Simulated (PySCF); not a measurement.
Input of a run (PBE0-D3(BJ)/def2-SVP geometry optimisation, gas phase (PySCF 2.14.0)), started from GFN2-xTB:
```
{"job": {"xc": "PBE0", "basis": "def2-SVP", "d3": "d3bj", "grid": 2, "kind": "geom"}, "charge": 0, "multiplicity": 1}
N     -2.772764     1.797451     0.460538
C     -2.552349     0.693482     0.262533
C     -2.276327    -0.694377    -0.005903
C     -1.200219    -0.846126    -1.098731
C      0.113386    -0.284272    -0.630156
C      0.429727     1.050008    -0.849719
C      1.619202     1.575229    -0.377172
C      2.504920     0.772117     0.320752
C      2.198517    -0.559716     0.541283
C      1.007806    -1.083340     0.070348
H     -1.936814    -1.163450     0.922173
H     -3.207305    -1.174492    -0.321982
H     -1.530260    -0.327165    -2.000979
H     -1.093343    -1.908118    -1.329451
H     -0.261336     1.681278    -1.389571
H      1.854232     2.614419    -0.553706
H      3.432122     1.183093     0.691853
H      2.888081    -1.191953     1.081488
H      0.772919    -2.124814     0.244432
```

Output (energies in Eh, forces in Eh/bohr):
```
step   0  E = -402.36006858  max force = 0.035813
step   1  E = -402.36254215  max force = 0.002229
step   2  E = -402.36257533  max force = 0.000368
step   3  E = -402.36257662  max force = 0.000624
step   4  E = -402.36258170  max force = 0.000366
optimisation converged
```

Summarise the run.

The energy falls by 6.6 kJ/mol over 5 energy and gradient evaluations, the largest force component goes from 0.0358 to 3.7e-04 Eh/bohr, and the atoms move by 0.060 Å rms after alignment. The bond that changes most is C2–C3 (nitrile carbon to sp3 carbon next to a nitrile), which lengthens by 0.018 Å. Bonds longer at the end by more than 0.005 Å: 17 of 19; shorter: 0. Among the angles that change most is C3–C4–C5, from 110.6° to 113.1°. The energy never rose by more than 1e-6 Eh on the way. The first step brought 98 % of the lowering.

What are the final bond lengths?

N1≡C2 1.157 Å, C2–C3 1.458 Å, C3–C4 1.538 Å, C4–C5 1.505 Å, C5–C6 1.399 Å, C6–C7 1.393 Å, C7–C8 1.394 Å, C8–C9 1.394 Å, C9–C10 1.393 Å, C5–C10 1.399 Å, C3–H11 1.102 Å, C3–H12 1.102 Å, C4–H13 1.101 Å, C4–H14 1.101 Å, C6–H15 1.093 Å, C7–H16 1.092 Å, C8–H17 1.092 Å, C9–H18 1.093 Å, C10–H19 1.094 Å. Numbering counts from 1 in the input's order; the species is 3-phenylpropionitrile (`N#CCCC1=CC=CC=C1`).

The run used 185 basis functions and 39 SCF cycles in all. On an Intel Xeon at 2.70 GHz with one thread, shared host with 64 logical CPUs at a one-minute load of 59, this took 3.5 min of wall time and 1.0 GiB of memory at its peak.

No PBE0-D3(BJ)/def2-SVP frequencies stand behind this structure, so it isn't proved a minimum. One conformer, not necessarily the lowest.

Conformer computed: `[N:1]#[C:2][CH2:3][CH2:4][c:5]1[cH:6][cH:7][cH:8][cH:9][cH:10]1`: C2–C3–C4–C5 65°, C3–C4–C5–C6 -88°.
